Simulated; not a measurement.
**Strength of the N–Cu bond: C2H5CuN2 → C2H3N + CuNH2**

Species: C2H5CuN2 `CC#[N+][Cu-][NH2]`, singlet; C2H3N (acetonitrile) `CC#N`, singlet; CuNH2 `[NH2][Cu]`, singlet. 

Shapes, held fixed at every level: PBE0-D4/def2-TZVP. Flexible molecules stand in one conformer, not always the lowest. Programs: an electronic-structure code. Electronic energies: no zero-point or thermal term.

Problem. Estimate ΔE of this reaction.

Solution. wB97X-V/def2-TZVPP gives ΔE = +146.8 kJ/mol; the levels span +78.8 to +215.3. A fragment pairs its electrons up again, so this isn't a typical strength of such a bond. The median of the levels is +146.8. No measured value is set beside it here. Core time is wall time times threads, on shared x86 and Arm servers, and rough.

```csv
level,kind,ΔE (kJ/mol),core time (sum over the molecules)
HF/def2-TZVPP,Hartree–Fock,+78.8,–
SPW92/def2-TZVPP,LDA,+215.3,7.6 s
BHLYP-D4/def2-TZVPP,global hybrid,+134.9,14 s
PBE0-D4/def2-TZVPP,global hybrid,+151.7,13 s
r2SCAN0-D4/def2-TZVPP,global hybrid,+157.9,18 s
wB97M-V/def2-TZVPP,range-separated hybrid,+140.8,48 s
wB97X-V/def2-TZVPP,range-separated hybrid,+146.8,30 s
```

Timing: 23 timed runs behind this (inputs of 4 to 10 atoms) needed 0.25 to 57 s of wall time each (median 1.9 s), on 2 to 4 threads of Intel Xeon 6975P-C or Intel Xeon Platinum 8488C (where recorded). Some hosts were shared with other jobs. The program was a development build.
